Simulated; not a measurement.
**What each rung costs, and what it gives**

Saddle point of C4H12Cl3GaSi, singlet (CH₃Cl₂Ga ([CH3][Ga]([Cl])[Cl]) + C₃H₉ClSi (C[Si](C)(C)Cl) → GaCl₃ ([Cl][Ga]([Cl])[Cl]) + C₄H₁₂Si (C[Si](C)(C)C); bonds formed: C2–Si5; dative contacts that become bonds: Ga1–Cl6; bonds broken: Ga1–C2, Si5–Cl6), PBE0-D4/def2-TZVP structure:

```json
{"atom": "Ga1", "x (Å)": "0.2169", "y (Å)": "-1.4897", "z (Å)": "1.8886"}
{"atom": "C2", "x (Å)": "-1.1637", "y (Å)": "-0.0119", "z (Å)": "1.6308"}
{"atom": "Cl3", "x (Å)": "-0.0030", "y (Å)": "-3.1068", "z (Å)": "0.4271"}
{"atom": "Cl4", "x (Å)": "0.1380", "y (Å)": "-2.2037", "z (Å)": "3.9228"}
{"atom": "Si5", "x (Å)": "0.2369", "y (Å)": "0.3188", "z (Å)": "-0.6073"}
{"atom": "Cl6", "x (Å)": "2.1214", "y (Å)": "-0.3695", "z (Å)": "1.4969"}
{"atom": "C7", "x (Å)": "0.5701", "y (Å)": "2.1182", "z (Å)": "-0.3241"}
{"atom": "C8", "x (Å)": "-1.4173", "y (Å)": "-0.0806", "z (Å)": "-1.3421"}
{"atom": "C9", "x (Å)": "1.5460", "y (Å)": "-0.5837", "z (Å)": "-1.5508"}
{"atom": "H10", "x (Å)": "-1.0647", "y (Å)": "0.9771", "z (Å)": "1.1808"}
{"atom": "H11", "x (Å)": "-1.1921", "y (Å)": "0.2119", "z (Å)": "2.7048"}
{"atom": "H12", "x (Å)": "-2.1125", "y (Å)": "-0.4487", "z (Å)": "1.3229"}
{"atom": "H13", "x (Å)": "0.9413", "y (Å)": "2.5201", "z (Å)": "-1.2739"}
{"atom": "H14", "x (Å)": "1.3418", "y (Å)": "2.2670", "z (Å)": "0.4299"}
{"atom": "H15", "x (Å)": "-0.3244", "y (Å)": "2.6758", "z (Å)": "-0.0441"}
{"atom": "H16", "x (Å)": "-2.2364", "y (Å)": "0.5095", "z (Å)": "-0.9343"}
{"atom": "H17", "x (Å)": "-1.3336", "y (Å)": "0.1279", "z (Å)": "-2.4155"}
{"atom": "H18", "x (Å)": "-1.6396", "y (Å)": "-1.1433", "z (Å)": "-1.2278"}
{"atom": "H19", "x (Å)": "1.3116", "y (Å)": "-0.4405", "z (Å)": "-2.6136"}
{"atom": "H20", "x (Å)": "1.5236", "y (Å)": "-1.6521", "z (Å)": "-1.3385"}
{"atom": "H21", "x (Å)": "2.5395", "y (Å)": "-0.1959", "z (Å)": "-1.3328"}
```

Barriers are electronic and count from the start structure reached by relaxing down the imaginary mode.

Basis: as named in each row; cores frozen in the correlated methods. Filled d shells of the heavier atoms are correlated. The def2 sets are not built for correlating such inner shells, so the correlated values are less sure here. B3LYP uses VWN-RPA correlation. Extrapolation: Hartree–Fock as exp(−7.88 √X), correlation as X^−2.97.

Times are rough, for one single point on 11 threads of a shared host (AMD EPYC 7R13), with one NVIDIA H100 (or a share of it) where marked.

The estimate by CCSD(T) at an estimated basis limit (MP2 extrapolated from triple and quadruple zeta, plus CCSD(T) − MP2 in triple zeta) is 41.21 kcal/mol.

| method | basis | time (s) | barrier (kcal/mol) | method less estimate |
| --- | --- | --- | --- | --- |
| HF | STO-3G | under 1 | 68.53 | 27.32 |
| SPW92 | def2-SVP | 1 | 33.95 | -7.27 |
| PBE-D4 | STO-3G | 1 | 40.97 | -0.25 |
| PBE-D4 | def2-SVP | 1 | 36.38 | -4.83 |
| B3LYP-D4 | 6-31G | 2 | 34.19 | -7.03 |
| SPW92 | def2-TZVPP | 2 (H100) | 34.76 | -6.45 |
| PBE-D4 | def2-TZVPP | 2 (H100) | 37.36 | -3.85 |
| BLYP-D4 | def2-TZVPP | 2 (H100) | 38.57 | -2.65 |
| BHLYP-D4 | def2-TZVPP | 2 (H100) | 42.94 | 1.72 |
| r2SCAN-D4 | def2-TZVPP | 2 (H100) | 39.33 | -1.89 |
| CAM-B3LYP-D4 | def2-TZVPP | 2 (H100) | 42.72 | 1.51 |
| r2SCAN0-D4 | def2-TZVPP | 2 (H100) | 40.72 | -0.49 |
| PBE0-D4 | def2-SVP | 2 | 38.74 | -2.47 |
| PBE0-D4 | def2-TZVPP | 2 (H100) | 39.52 | -1.69 |
| B3LYP-D4 | def2-TZVPP | 2 (H100) | 40.76 | -0.45 |
| CCSD(T) | def2-SVP | 3 (H100) | 42.85 | 1.64 |
| wB97X-V | def2-TZVPP | 3 (H100) | 41.98 | 0.76 |
| wB97M-V | def2-TZVPP | 3 (H100) | 39.55 | -1.67 |
| PBE-QIDH | def2-TZVPP | 3 (H100) | 41.48 | 0.26 |
| B97M-V | def2-TZVPP | 3 (H100) | 40.98 | -0.24 |
| B2PLYP | def2-TZVPP | 3 (H100) | 43.46 | 2.24 |
| RPA on PBE | def2-TZVPP | 3 (H100) | 40.72 | -0.50 |
| wB97M-V | def2-SVP | 7 | 39.18 | -2.03 |
| MP2 | def2-QZVPP | 8 (H100) | 41.06 | -0.15 |
| CCSD(T) | def2-TZVPP | 42 (H100) | 41.20 | -0.01 |

All methods are single points on the PBE0-D4 structures.

T1 diagnostic: at most 0.011.

Ligand swaps between two centres remove the fluorinated layer in thermal atomic layer etching, and scramble precursors in the gas phase.

Labels in which every atom is bracketed show which atoms are joined, not bond orders.
